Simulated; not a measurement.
Values are calculated unless marked as measured or tabulated.
All-electron atom: neutral berkelium in [Hg] 5f9.5 6p5.5 7s2 (fractional occupations, a model configuration).

Level of theory: scalar-relativistic Kohn-Sham, r2SCAN, spin-unpolarised, spherical densities, finite nucleus; meta-GGA in the generalised Kohn-Sham scheme; Fermi nuclear charge, rms radius 5.82 fm (estimated from 0.836 A^(1/3) + 0.57 fm) (a radial shooting solver on a logarithmic mesh with Libxc functionals).

Energy parts (hartree):
part                       energy
total                 -32051.5001
kinetic                38548.7634
electron-nucleus      -81925.9599
Hartree                11845.7761
exchange-correlation    -520.0797

Orbitals (lengths in bohr, moments of r in powers of bohr; r(max) is where P^2 peaks; r(90%) holds 90 % of the orbital's charge):
[
 {"orbital": "1s", "occ.": "2", "eigenvalue (hartree)": "-4858.310", "r(90%)": "0.0235", "<1/r>": "135.3", "<r>": "0.01260", "r(max)": "0.007358"},
 {"orbital": "2s", "occ.": "2", "eigenvalue (hartree)": "-928.6880", "r(90%)": "0.0828", "<1/r>": "31.95", "<r>": "0.05283", "r(max)": "0.04442"},
 {"orbital": "2p", "occ.": "6", "eigenvalue (hartree)": "-756.5738", "r(90%)": "0.0819", "<1/r>": "25.86", "<r>": "0.04999", "r(max)": "0.03857"},
 {"orbital": "3s", "occ.": "2", "eigenvalue (hartree)": "-238.9780", "r(90%)": "0.201", "<1/r>": "11.73", "<r>": "0.1364", "r(max)": "0.1261"},
 {"orbital": "3p", "occ.": "6", "eigenvalue (hartree)": "-191.6427", "r(90%)": "0.212", "<1/r>": "10.03", "<r>": "0.1419", "r(max)": "0.1302"},
 {"orbital": "3d", "occ.": "10", "eigenvalue (hartree)": "-153.7140", "r(90%)": "0.200", "<1/r>": "9.234", "<r>": "0.1295", "r(max)": "0.1069"},
 {"orbital": "4s", "occ.": "2", "eigenvalue (hartree)": "-63.02557", "r(90%)": "0.420", "<1/r>": "5.128", "<r>": "0.2937", "r(max)": "0.2802"},
 {"orbital": "4p", "occ.": "6", "eigenvalue (hartree)": "-47.54945", "r(90%)": "0.459", "<1/r>": "4.454", "<r>": "0.3184", "r(max)": "0.3018"},
 {"orbital": "4d", "occ.": "10", "eigenvalue (hartree)": "-33.03582", "r(90%)": "0.486", "<1/r>": "4.018", "<r>": "0.3296", "r(max)": "0.3045"},
 {"orbital": "4f", "occ.": "14", "eigenvalue (hartree)": "-18.10403", "r(90%)": "0.495", "<1/r>": "3.676", "<r>": "0.3215", "r(max)": "0.2624"},
 {"orbital": "5s", "occ.": "2", "eigenvalue (hartree)": "-14.29129", "r(90%)": "0.850", "<1/r>": "2.340", "<r>": "0.6033", "r(max)": "0.5756"},
 {"orbital": "5p", "occ.": "6", "eigenvalue (hartree)": "-9.41135", "r(90%)": "0.967", "<1/r>": "2.006", "<r>": "0.6810", "r(max)": "0.6413"},
 {"orbital": "5d", "occ.": "10", "eigenvalue (hartree)": "-4.52230", "r(90%)": "1.15", "<1/r>": "1.681", "<r>": "0.7907", "r(max)": "0.7173"},
 {"orbital": "5f", "occ.": "9.5", "eigenvalue (hartree)": "-0.11392", "r(90%)": "2.07", "<1/r>": "1.086", "<r>": "1.262", "r(max)": "0.8982"},
 {"orbital": "6s", "occ.": "2", "eigenvalue (hartree)": "-2.03163", "r(90%)": "1.91", "<1/r>": "0.9897", "<r>": "1.338", "r(max)": "1.218"},
 {"orbital": "6p", "occ.": "5.5", "eigenvalue (hartree)": "-0.89841", "r(90%)": "2.45", "<1/r>": "0.7650", "<r>": "1.688", "r(max)": "1.475"},
 {"orbital": "6d", "occ.": "0", "eigenvalue (hartree)": "-0.02713", "r(90%)": "5.89", "<1/r>": "0.3700", "<r>": "3.581", "r(max)": "2.407"},
 {"orbital": "7s", "occ.": "2", "eigenvalue (hartree)": "-0.14865", "r(90%)": "5.97", "<1/r>": "0.3071", "<r>": "4.043", "r(max)": "3.419"},
 {"orbital": "7p", "occ.": "0", "eigenvalue (hartree)": "-0.02392", "r(90%)": "8.02", "<1/r>": "0.2212", "<r>": "5.507", "r(max)": "4.740"}
]

The highest occupied level is 5f at -3.100 eV. The electron density at the nucleus is 1.054e+07 e/bohr^3 (large components only). The density falls to 0.001 e/bohr^3 at r = 5.17 bohr. Summed over all electrons, <r^2> = 93.47 bohr^2, which gives a Langevin (diamagnetic) susceptibility term of -74 x 10^-6 cm^3/mol.

Run time: the run behind this took 0.17 s of wall time on one thread (processor not recorded).
